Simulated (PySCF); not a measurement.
C₂H₉AlClN, singlet, geometry from GFN2-xTB (such geometries of metal compounds can be far from the true shape); PBE0/6-31G run with PySCF.

The PySCF input:
```python
from pyscf import gto, scf, dft

mol = gto.M(
    atom='''
Al   -0.47371196   -0.77013455   -0.54030906
H     0.57268621   -1.91376648   -0.40828582
H    -1.95176524   -1.08915128   -0.16862574
Cl   -0.18453112    0.59829782   -2.02664434
C     1.38545896    0.71558661    1.17702625
N     0.00639818    0.24024414    1.20608605
C    -0.23362360   -0.65845707    2.32862288
H     1.68175779    1.17133757    2.12642065
H     2.03823102   -0.13209520    0.96667918
H     1.50082951    1.44098103    0.37289856
H    -0.61224954    1.04516762    1.30690055
H    -0.02559240   -0.18115368    3.29035190
H     0.40476702   -1.53304539    2.21384604
H    -1.26917915   -0.99207397    2.30028901
''',
    basis='6-31g',
    verbose=4,
)

mf = dft.RKS(mol)
mf.xc = 'pbe0'
mf.kernel()
```

The log (banner, timings and long lists left out):

```
PySCF version 2.14.0

[INPUT] verbose = 4
[INPUT] num. atoms = 14
[INPUT] num. electrons = 58
[INPUT] charge = 0
[INPUT] spin (= nelec alpha-beta = 2S) = 0
[INPUT] symmetry False subgroup None
[INPUT] Mole.unit = angstrom
[INPUT] Symbol           X                Y                Z      unit          X                Y                Z       unit  Magmom
[INPUT]  1 Al    -0.473711960000  -0.770134550000  -0.540309060000 AA   -0.895185866331  -1.455343378565  -1.021036146021 Bohr   0.0
[INPUT]  2 H      0.572686210000  -1.913766480000  -0.408285820000 AA    1.082220092215  -3.616494513573  -0.771548380343 Bohr   0.0
[INPUT]  3 H     -1.951765240000  -1.089151280000  -0.168625740000 AA   -3.688301763046  -2.058197627419  -0.318656466152 Bohr   0.0
[INPUT]  4 Cl    -0.184531120000   0.598297820000  -2.026644340000 AA   -0.348713278259   1.130619020724  -3.829802754500 Bohr   0.0
[INPUT]  5 C      1.385458960000   0.715586610000   1.177026250000 AA    2.618137991225   1.352262711306   2.224257253924 Bohr   0.0
[INPUT]  6 N      0.006398180000   0.240244140000   1.206086050000 AA    0.012090807896   0.453995627632   2.279172317158 Bohr   0.0
[INPUT]  7 C     -0.233623600000  -0.658457070000   2.328622880000 AA   -0.441484620235  -1.244303527084   4.400459490596 Bohr   0.0
[INPUT]  8 H      1.681757790000   1.171337570000   2.126420650000 AA    3.178061630954   2.213507206714   4.018352654120 Bohr   0.0
[INPUT]  9 H      2.038231020000  -0.132095200000   0.966679180000 AA    3.851698406393  -0.249623750370   1.826758900519 Bohr   0.0
[INPUT] 10 H      1.500829510000   1.440981030000   0.372898560000 AA    2.836156733565   2.723059497394   0.704676150645 Bohr   0.0
[INPUT] 11 H     -0.612249540000   1.045167620000   1.306900550000 AA   -1.156983950491   1.975080556063   2.469684111543 Bohr   0.0
[INPUT] 12 H     -0.025592400000  -0.181153680000   3.290351900000 AA   -0.048362626870  -0.342330841657   6.217863944442 Bohr   0.0
[INPUT] 13 H      0.404767020000  -1.533045390000   2.213846040000 AA    0.764898812056  -2.897035923627   4.183562697553 Bohr   0.0
[INPUT] 14 H     -1.269179150000  -0.992073970000   2.300289010000 AA   -2.398400996508  -1.874748098610   4.346916236247 Bohr   0.0

nuclear repulsion = 293.860901720586
number of shells = 47
number of NR pGTOs = 194
number of NR cGTOs = 71
basis = 6-31g
ecp = {}

******** <class 'pyscf.dft.rks.RKS'> ********
method = RKS
initial guess = minao
damping factor = 0
level_shift factor = 0
DIIS = <class 'pyscf.scf.diis.CDIIS'>
diis_start_cycle = 1
diis_space = 8
diis_damp = 0
SCF conv_tol = 1e-09
SCF conv_tol_grad = None
SCF max_cycles = 50
direct_scf = True
direct_scf_tol = 1e-13
XC library pyscf.dft.libxc version 7.1.2
    S. Lehtola, C. Steigemann, M. J. T. Oliveira, and M. A. L. Marques,  SoftwareX 7, 1–5 (2018)
XC functionals = pbe0
    C. Adamo and V. Barone,  J. Chem. Phys. 110, 6158 (1999)
    M. Ernzerhof and G. E. Scuseria,  J. Chem. Phys. 110, 5029 (1999)
radial grids:
    Treutler-Ahlrichs [JCP 102, 346 (1995); DOI:10.1063/1.469408] (M4) radial grids

becke partition: Becke, JCP 88, 2547 (1988); DOI:10.1063/1.454033
pruning grids: <function nwchem_prune>
grids dens level: 3
symmetrized grids: False
atomic radii adjust function: <function treutler_atomic_radii_adjust>
small_rho_cutoff = 0
Set gradient conv threshold to 3.16228e-05
Initial guess from minao.
tot grids = 168472
init E= -838.813280390374
  HOMO = -0.316939138903039  LUMO = -0.016010620487338  gap/eV = 8.18868
cycle= 1 E= -838.511713702849  delta_E= 0.302  |g|= 0.296  |ddm|= 3.07
  HOMO = -0.236270962503326  LUMO = 0.0252757886759467  gap/eV = 7.11705
cycle= 2 E= -838.523202949647  delta_E= -0.0115  |g|= 0.252  |ddm|= 0.836
  HOMO = -0.268945647279663  LUMO = 0.0256384049206266  gap/eV = 8.01604
cycle= 3 E= -838.54223528533  delta_E= -0.019  |g|= 0.0275  |ddm|= 0.375
  HOMO = -0.273593633624625  LUMO = 0.0252503146562411  gap/eV = 8.13196
cycle= 4 E= -838.542441876406  delta_E= -0.000207  |g|= 0.0122  |ddm|= 0.0457
  HOMO = -0.273444662008656  LUMO = 0.0257659570396325  gap/eV = 8.14194
cycle= 5 E= -838.542471671791  delta_E= -2.98e-05  |g|= 0.00322  |ddm|= 0.0117
  HOMO = -0.273227876414972  LUMO = 0.0256878003616754  gap/eV = 8.13391
cycle= 6 E= -838.542474425843  delta_E= -2.75e-06  |g|= 0.000228  |ddm|= 0.00413
  HOMO = -0.273204226481057  LUMO = 0.0257095565517029  gap/eV = 8.13386
cycle= 7 E= -838.542474443613  delta_E= -1.78e-08  |g|= 6.93e-05  |ddm|= 0.000455
  HOMO = -0.273206044652411  LUMO = 0.0257066092966853  gap/eV = 8.13383
cycle= 8 E= -838.542474444921  delta_E= -1.31e-09  |g|= 2.21e-05  |ddm|= 9.45e-05
  HOMO = -0.273207200859913  LUMO = 0.0257064438378434  gap/eV = 8.13385
cycle= 9 E= -838.542474445054  delta_E= -1.32e-10  |g|= 2.24e-06  |ddm|= 2.51e-05
  HOMO = -0.273206887695172  LUMO = 0.0257067644174289  gap/eV = 8.13385
Extra cycle  E= -838.542474445057  delta_E= -3.41e-12  |g|= 1.78e-06  |ddm|= 6.69e-06
converged SCF energy = -838.542474445057
```
